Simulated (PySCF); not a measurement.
# From PBE0/6-31G* to PBE0/def2-TZVP: the dipole moment of 8 molecules

All runs: PySCF with density fitting, gas phase, non-relativistic, closed shells, each molecule at its own PBE0-D3(BJ)/def2-SVP geometry. Shieldings use GIAOs. All basis functions are spherical. Magnitudes of the dipole are compared, for one conformer each. Basis functions per molecule: 50–104 in 6-31G*, 111–240 in def2-TZVP.

Dipole moment (D):

| molecule | PBE0/6-31G* | PBE0/def2-TZVP |
| --- | --- | --- |
| C[C@@H]1C=C1O[SiH3] | 1.10 | 0.98 |
| [SiH3]OC1=CCC1 | 0.66 | 0.49 |
| CO[C@H]1C=C1[SiH3] | 0.82 | 0.80 |
| F[SiH2]F | 1.59 | 1.63 |
| O=C1CC[C@@H]1[SiH3] | 2.76 | ? |
| C#CC[SiH2]OC | 1.07 | 1.16 |
| CC(=O)[SiH]1CC1 | 2.78 | 2.74 |
| CB(N)F | 2.13 | 2.19 |

Problem. What should PBE0/def2-TZVP give for `O=C1CC[C@@H]1[SiH3]`?

Solution. The basis change moves the other 7 molecules by -0.02 D on average (standard deviation 0.10), which puts `O=C1CC[C@@H]1[SiH3]` at 2.76 − 0.02 = 2.74 D. A straight line through the pairs, y = 1.042x − 0.08, gives 2.79 D. The run gave 2.93 D: the mean change misses by 0.19, the line by 0.14 D.

Problem. Which of the two rules would one have trusted beforehand?

Solution. Leaving out each listed molecule in turn and predicting it from the rest, the mean change misses by 0.087 D on average and the line by 0.116; so the mean change, and for `O=C1CC[C@@H]1[SiH3]` it wasn't the closer one.

Problem. Is the change the same for all, and does it alter the order of the molecules?

Solution. Among the 7 molecules with both values given it runs from -0.17 D for `[SiH3]OC1=CCC1` to +0.09 D for `C#CC[SiH2]OC`; `O=C1CC[C@@H]1[SiH3]` moves by +0.17 D, outside this range. The change is not of one sign for all. Of the 21 pairs among the 7, 1 changes order, the widest-spaced at PBE0/6-31G* being `C[C@@H]1C=C1O[SiH3]` and `C#CC[SiH2]OC`, 0.03 D apart there.

The figures describe these molecules alone; neither level is taken as the truth.

Wall times with 5 to 14 atoms in the input: PBE0/6-31G* NMR shielding (8 runs), 1.4 to 15 s each; PBE0/def2-TZVP NMR shielding (8 runs), 3.2 to 49 s each. They ran on one thread of various Arm Neoverse and Intel Xeon processors. Each time covers all that its run computed. The hosts were shared with other jobs, which can slow a run.
